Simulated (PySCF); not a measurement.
C4H11BGe.
SMILES: `C=C([CH2][GeH3])CB`

Torsions of this conformer, `[BH2:1][CH2:2][C:3](=[CH2:4])[CH2:5][GeH3:6]`: B1–C2–C3–C4 108°, C2–C3–C5–Ge6 -77°.

The closed-shell ground state was solved at several levels (PySCF, density fitting, gas phase). Geometry: GFN2-xTB, one conformer, isolated molecule. The calculation is non-relativistic and has no spin–orbit coupling, an omission that weighs most on germanium.

```json
{"level": "PBE0/pcSseg-1", "basis functions": "181", "total energy (Eh)": "-2260.0962", "HOMO (eV)": "-6.84", "LUMO (eV)": "-1.48", "gap (eV)": "5.36", "dipole (D)": "0.18"}
{"level": "B3LYP/pcJ-1 (pcSseg-1 on Ge)", "basis functions": "286", "total energy (Eh)": "-2260.6997", "HOMO (eV)": "-6.61", "LUMO (eV)": "-1.72", "gap (eV)": "4.89", "dipole (D)": "0.19"}
```

Question: What might B3LYP/def2-SVPD (226 basis functions) give for the same quantities?

Answer: Total energy -2260.5099 Eh, HOMO -6.65 eV, LUMO -1.74 eV, gap 4.91 eV, dipole 0.18 D.

Question: Over all these levels, which gives the widest orbital gap and which the narrowest?

Answer: PBE0/pcSseg-1 (global hybrid, 25 % exact exchange) has the widest, 5.36 eV, and B3LYP/pcJ-1 (pcSseg-1 on Ge) (global hybrid, 20 % exact exchange) the narrowest, 4.89 eV. Functional and basis both differ between the two, so the spread mixes both effects.

Question: How far do the dipole and the HOMO energy spread over the levels?

Answer: The dipole runs from 0.18 to 0.19 D (mean 0.18 D) and the HOMO from -6.84 to -6.61 eV.

Time and hardware: 3 timed runs behind this (inputs of 17 atoms) took 53 s to 3.2 min of wall time each, on one thread of Arm Neoverse N1. Among them: PBE0/pcSseg-1 NMR shielding, 53 s; TDDFT B3LYP/def2-SVPD, 85 s. This isn't a like-for-like benchmark. The hosts were shared with other jobs.
